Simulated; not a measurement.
All-electron atom: Pu79+ in [Ne] 3s2 3p3. Calculated with a radial shooting solver on a logarithmic mesh with Libxc functionals: Dirac Kohn-Sham, PBE, spin-unpolarised, spherical densities, finite nucleus; open shells fill j = l - 1/2 first; Fermi nuclear charge, rms radius 5.8948 fm.

Normalised radial functions P(r) = r R(r) (large component), r in bohr:

r	2p3/2	3p1/2
0.000534	0.0074	0.0701
0.0006627	0.0111	0.0849
0.0008225	0.0165	0.1029
0.001013	0.0242	0.1240
0.001257	0.0360	0.1510
0.00156	0.0532	0.1846
0.001936	0.0784	0.2268
0.002403	0.1152	0.2800
0.002958	0.1659	0.3444
0.003672	0.2408	0.4285
0.004557	0.3469	0.5342
0.005656	0.4948	0.6659
0.007019	0.6973	0.8269
0.008642	0.9567	1.0111
0.01073	1.3049	1.2290
0.01331	1.7400	1.4621
0.01652	2.2561	1.6843
0.02034	2.8046	1.8461
0.02525	3.3726	1.8954
0.03133	3.8496	1.7406
0.03889	4.1204	1.2983
0.04826	4.0739	0.5233
0.05942	3.6745	-0.4950
0.07375	2.9341	-1.6599
0.09153	2.0208	-2.6303
0.1136	1.1595	-3.0763
0.141	0.5305	-2.8319
0.1736	0.1918	-2.0824
0.2154	0.0475	-1.1624
0.2674	0.0077	-0.4733
0.3318	0.0007	-0.1316
0.4118	0.0000	-0.0229

2p3/2: eigenvalue -25133 eV, 0 radial nodes, <r> = 0.0539 bohr, 90 % of the charge inside 0.0873 bohr. 3p1/2: eigenvalue -11842.3 eV, 1 radial node at r = 0.0540 bohr, <r> = 0.124 bohr, 90 % of the charge inside 0.187 bohr.

Cost: the calculation behind this took 0.06 s of wall time on one thread (processor not recorded).
